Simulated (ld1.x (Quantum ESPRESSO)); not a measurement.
americium (Am): one change to a TM semilocal potential, before and after

Am, norm-conserving Troullier–Martins (semilocal form), made with ld1.x (Quantum ESPRESSO) 7.5 (PBE, scalar-relativistic). Core [Xe] 4f14 5d10 6s2, reference 5f6.5 6p6 6d0.5 7s2 7p0. Waves: 7s (bound): rc 3.00 bohr; 6d (bound): rc 3.80 bohr; 5f (bound): rc 1.15 bohr; 6p (bound): rc 2.00 bohr. Local part: the p channel. Core correction: a·sin(br)/r model core inside 0.60 bohr.

All-electron outer shells of the reference configuration (PBE, scalar-relativistic, ld1.x):

| shell | level (eV) | outermost node (bohr) | outermost maximum (bohr) |
| --- | --- | --- | --- |
| 5d | -113.37 | 0.41 | 0.75 |
| 6s | -52.44 | 0.73 | 1.26 |
| 6p | -24.12 | 0.83 | 1.52 |
| 5f | -4.24 | 0.41 | 0.95 |
| 7s | -4.19 | 1.65 | 3.35 |
| 6d | -1.65 | 1.00 | 2.36 |
| 7p | -1.05 | 2.12 | 5.00 |

Change: all radii but the core radius scaled by about 1.33 (s 3.98, p 2.66, d 5.06, f 1.52 bohr).

Cutoffs: the cutoffs (Ry, on a coarse ladder) from which the occupation-weighted sum of valence levels, in a spherical-Bessel basis at the reference potential, stays within 10 and 1 mRy of its value at 400 Ry; they do not see the model core or the augmentation charge, which bear on the density cutoff. Errors are all-electron minus pseudo energies relative to the spin-unpolarised reference configuration.

Question: How do hardness, ghosts and transferability respond?

Answer: The potential gets softer (160 Ry and 180 Ry → 120 Ry and 140 Ry); of the 6 tests that both files solve, the error grows in 1 and shrinks in 3 by more than 15 % and 0.3 meV (median size 72.4 → 62.0 meV); neither file shows a bound ghost at the reference potential, the only one tested. A larger radius leaves more room for a smooth pseudo-wave, so fewer plane waves are needed. A semilocal file is local in each channel, so a ghost entry of none says nothing of the separable form that plane-wave codes build from it.

| quantity | base | changed |
| --- | --- | --- |
| cutoff, loose | 160 Ry | 120 Ry |
| cutoff, tight | 180 Ry | 140 Ry |
| loose cutoff by channel (10 mRy a level) | s 6 Ry, d 8 Ry, f 140 Ry, p 25 Ry | s 6 Ry, d 6 Ry, f 100 Ry, p 10 Ry |
| bound ghosts | none | none |
| tests counted (converged, no solver errors) | 6 of 7 | 6 of 7 |
| error for 5f7 6p6 6d0 7s2 7p0, meV [ΔE -1.01 eV] | -43 | -50 |
| error for 5f7 6p6 6d0 7s1 7p0, meV [ΔE 5.39 eV] | -84 | -77 |
| error for 5f7 6p6 6d0 7s0 7p0, meV [ΔE 17.26 eV] | -162 | -137 |
| error for 5f7 6p6 6d0 7s1.5 7p0, meV [ΔE 1.55 eV] | -60 | -62 |
| error for 5f7 6p6 6d0.5 7s1.5 7p0, meV [ΔE 0.35 eV] | -55 | -42 |
| error for 5f7 6p6 6d1 7s0 7p0, meV [ΔE 7.77 eV] | -122 | -62 |

Base: Tests not counted: 5f7 6p6 6d0 7s1 7p1 (solver errors, printed error -12.9 eV). Changed file: Tests not counted: 5f7 6p6 6d0 7s1 7p1 (solver errors, printed error -12.8 eV).

Of two timed runs behind this, the shorter took 3 s of wall time and the longer 5 s, on one thread (processor not recorded).
